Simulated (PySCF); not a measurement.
CH$_{4}$BCl$_{2}$FO (SMILES CO.FB(Cl)Cl), singlet, geometry from GFN2-xTB; PBE/STO-3G, polarisability in PySCF.

PySCF was given this input:
```python
from pyscf import gto, scf, dft
from pyscf.prop import polarizability

mol = gto.Mole()
mol.atom = '''
    B     0.416223    0.316110   -0.062505
    F     1.711518    0.613408   -0.263843
    Cl   -0.310408    0.987830    1.427367
    Cl   -0.592819    0.444922   -1.576719
    C    -0.710863   -2.047100    0.428321
    O     0.524947   -1.354184    0.216042
    H    -1.374886   -1.934542   -0.429782
    H    -1.172884   -1.596646    1.305059
    H    -0.493210   -3.097092    0.617104
    H     0.976653   -1.713653   -0.564554
'''
mol.basis = 'sto-3g'
mol.charge = 0
mol.spin = 0
mol.verbose = 4
mol.build()

mf = dft.RKS(mol)
mf.xc = 'pbe'
mf.kernel()
alpha = mf.Polarizability().polarizability()[2, 2]
print('alpha_zz =', alpha)
```

The log (banner, timings and long lists left out):

```
site-packages/pyscf/prop/efg/rhf.py:45: UserWarning: Module EFG is under testing
  warnings.warn('Module EFG is under testing')
site-packages/pyscf/prop/efg/dhf.py:30: UserWarning: Module EFG is under testing
  warnings.warn('Module EFG is under testing')
site-packages/pyscf/prop/zfs/uhf.py:40: UserWarning: Module ZFS is under testing
  warnings.warn('Module ZFS is under testing')
site-packages/pyscf/prop/gtensor/uhf.py:43: UserWarning: Module g-tensor is under testing
  warnings.warn('Module g-tensor is under testing')
site-packages/pyscf/prop/gtensor/uks.py:41: UserWarning: Module g-tensor is under testing
  warnings.warn('Module g-tensor is under testing')
site-packages/pyscf/prop/hfc/uks.py:35: UserWarning: Module HFC is under testing
  warnings.warn('Module HFC is under testing')
site-packages/pyscf/prop/magnetizability/rhf.py:39: UserWarning: Module magnetizability is under testing
  warnings.warn('Module magnetizability is under testing')
site-packages/pyscf/prop/magnetizability/uhf.py:37: UserWarning: Module magnetizability is under testing
  warnings.warn('Module magnetizability is under testing')
site-packages/pyscf/prop/magnetizability/rks.py:37: UserWarning: Module magnetizability is under testing
  warnings.warn('Module magnetizability is under testing')
site-packages/pyscf/prop/magnetizability/uks.py:39: UserWarning: Module magnetizability is under testing
  warnings.warn('Module magnetizability is under testing')
site-packages/pyscf/prop/polarizability/uhf.py:34: UserWarning: Module polarizability is under testing
  warnings.warn('Module polarizability is under testing')
site-packages/pyscf/prop/polarizability/rks.py:29: UserWarning: Module polarizability is under testing
  warnings.warn('Module polarizability is under testing')
site-packages/pyscf/prop/polarizability/uks.py:29: UserWarning: Module polarizability is under testing
  warnings.warn('Module polarizability is under testing')
PySCF version 2.14.0

[INPUT] verbose = 4
[INPUT] num. atoms = 10
[INPUT] num. electrons = 66
[INPUT] charge = 0
[INPUT] spin (= nelec alpha-beta = 2S) = 0
[INPUT] symmetry False subgroup None
[INPUT] Mole.unit = angstrom
[INPUT] Symbol           X                Y                Z      unit          X                Y                Z       unit  Magmom
[INPUT]  1 B      0.416223000000   0.316110000000  -0.062505000000 AA    0.786547476745   0.597361325236  -0.118117331416 Bohr   0.0
[INPUT]  2 F      1.711518000000   0.613408000000  -0.263843000000 AA    3.234300277263   1.159173122617  -0.498591009884 Bohr   0.0
[INPUT]  3 Cl    -0.310408000000   0.987830000000   1.427367000000 AA   -0.586586106874   1.866728157629   2.697332709242 Bohr   0.0
[INPUT]  4 Cl    -0.592819000000   0.444922000000  -1.576719000000 AA   -1.120265551439   0.840780726794  -2.979567085398 Bohr   0.0
[INPUT]  5 C     -0.710863000000  -2.047100000000   0.428321000000 AA   -1.343336382087  -3.868458349597   0.809409383400 Bohr   0.0
[INPUT]  6 O      0.524947000000  -1.354184000000   0.216042000000 AA    0.992006059912  -2.559036882268   0.408260211403 Bohr   0.0
[INPUT]  7 H     -1.374886000000  -1.934542000000  -0.429782000000 AA   -2.598157992499  -3.655754556468  -0.812170273268 Bohr   0.0
[INPUT]  8 H     -1.172884000000  -1.596646000000   1.305059000000 AA   -2.216429535884  -3.017223657882   2.466204086399 Bohr   0.0
[INPUT]  9 H     -0.493210000000  -3.097092000000   0.617104000000 AA   -0.932031821897  -5.852655662581   1.166157550374 Bohr   0.0
[INPUT] 10 H      0.976653000000  -1.713653000000  -0.564554000000 AA    1.845606688735  -3.238334842539  -1.066852442528 Bohr   0.0

nuclear repulsion = 377.198027712825
number of shells = 26
number of NR pGTOs = 126
number of NR cGTOs = 42
basis = sto-3g
ecp = {}

******** <class 'pyscf.dft.rks.RKS'> ********
method = RKS
initial guess = minao
damping factor = 0
level_shift factor = 0
DIIS = <class 'pyscf.scf.diis.CDIIS'>
diis_start_cycle = 1
diis_space = 8
diis_damp = 0
SCF conv_tol = 1e-09
SCF conv_tol_grad = None
SCF max_cycles = 50
direct_scf = True
direct_scf_tol = 1e-13
XC library pyscf.dft.libxc version 7.1.2
    S. Lehtola, C. Steigemann, M. J. T. Oliveira, and M. A. L. Marques,  SoftwareX 7, 1–5 (2018)
XC functionals = pbe
    J. P. Perdew, K. Burke, and M. Ernzerhof,  Phys. Rev. Lett. 77, 3865 (1996)
    J. P. Perdew, K. Burke, and M. Ernzerhof,  Phys. Rev. Lett. 78, 1396 (1997)
    J. P. Perdew, K. Burke, and M. Ernzerhof,  Phys. Rev. Lett. 77, 3865 (1996)
    J. P. Perdew, K. Burke, and M. Ernzerhof,  Phys. Rev. Lett. 78, 1396 (1997)
radial grids:
    Treutler-Ahlrichs [JCP 102, 346 (1995); DOI:10.1063/1.469408] (M4) radial grids

becke partition: Becke, JCP 88, 2547 (1988); DOI:10.1063/1.454033
pruning grids: <function nwchem_prune>
grids dens level: 3
symmetrized grids: False
atomic radii adjust function: <function treutler_atomic_radii_adjust>
small_rho_cutoff = 0
Set gradient conv threshold to 3.16228e-05
Initial guess from minao.
tot grids = 133504
init E= -1146.99413894021
  HOMO = -0.38070288936587  LUMO = 0.044477925104542  gap/eV = 11.56976
cycle= 1 E= -1146.88694055476  delta_E= 0.107  |g|= 0.563  |ddm|= 3.83
  HOMO = -0.0826987940360823  LUMO = 0.106820858585858  gap/eV = 5.15709
cycle= 2 E= -1146.68824469658  delta_E= 0.199  |g|= 1.09  |ddm|= 2.16
  HOMO = -0.143544303658354  LUMO = 0.128283520296235  gap/eV = 7.39681
cycle= 3 E= -1146.99698117181  delta_E= -0.309  |g|= 0.162  |ddm|= 1.39
  HOMO = -0.148283638581294  LUMO = 0.124440068952886  gap/eV = 7.42119
cycle= 4 E= -1147.00561972441  delta_E= -0.00864  |g|= 0.0522  |ddm|= 0.333
  HOMO = -0.154678432060679  LUMO = 0.12967326618911  gap/eV = 7.73760
cycle= 5 E= -1147.00646821509  delta_E= -0.000848  |g|= 0.012  |ddm|= 0.0779
  HOMO = -0.15567804802812  LUMO = 0.128495148168797  gap/eV = 7.73275
cycle= 6 E= -1147.0065216003  delta_E= -5.34e-05  |g|= 0.00197  |ddm|= 0.0216
  HOMO = -0.155585035912469  LUMO = 0.128471975407971  gap/eV = 7.72958
cycle= 7 E= -1147.00652293008  delta_E= -1.33e-06  |g|= 0.000177  |ddm|= 0.00293
  HOMO = -0.155592908279381  LUMO = 0.128485271229791  gap/eV = 7.73016
cycle= 8 E= -1147.00652294117  delta_E= -1.11e-08  |g|= 3.38e-05  |ddm|= 0.000321
  HOMO = -0.155594046158612  LUMO = 0.128479747508091  gap/eV = 7.73004
cycle= 9 E= -1147.0065229415  delta_E= -3.26e-10  |g|= 1.09e-05  |ddm|= 5.75e-05
  HOMO = -0.155593492002019  LUMO = 0.128482784852957  gap/eV = 7.73011
Extra cycle  E= -1147.00652294149  delta_E= 1.05e-11  |g|= 1.27e-05  |ddm|= 3.74e-05
converged SCF energy = -1147.00652294149
Isotropic polarizability 21.7543719724
Polarizability anisotropy 6.14494465898
alpha_zz = 25.809694201498864
```
